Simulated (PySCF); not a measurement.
## Trend along the halogens: MAl cations

r²SCAN with double-zeta basis sets in PySCF, for the lowest determinant that a PBE0 search found; no spin–orbit coupling. De refers to high-spin ground-configuration atoms (the charge goes to the atom of lower measured ionisation energy or higher electron affinity, which is not always the lowest computed limit). A positive dipole points towards Al; it is taken about the centre of mass and depends on that origin.

```csv
M,basis,charged atom,state (unpaired electrons),Re (Å),ωe (cm⁻¹),De (eV),μ (D)
F,pcseg-1,Al+,doublet (σ ↑),1.633,905,3.45,5.54
Cl,def2-SVP,Al+,doublet (σ ↑),2.038,603,2.39,5.92
Br,pcseg-1,Al+,doublet (σ ↑),2.192,465,1.93,7.24
I,def2-SVP,Al+,doublet (σ ↑),2.398,392,1.53,7.42
At,cc-pV(D+d)Z/cc-pVDZ-PP,Al+,doublet (σ ↑),2.504,346,n/a,7.57
```

The shortest bond is that of AlF⁺ (1.633 Å), the longest that of AlAt⁺ (2.504 Å).

The rows differ in basis set, which adds steps of its own.

Down a group the atoms grow and get heavier, so bonds lengthen and wavenumbers fall; this series shows no clear exception.

Spin–orbit coupling is left out, which matters for elements this heavy, above all for dissociation energies. For an ion De counts to the pair picked by the measured ionisation energies or electron affinities, which need not be the lowest pair at this level. States were picked by a PBE0 search and need not be the measured ground states.
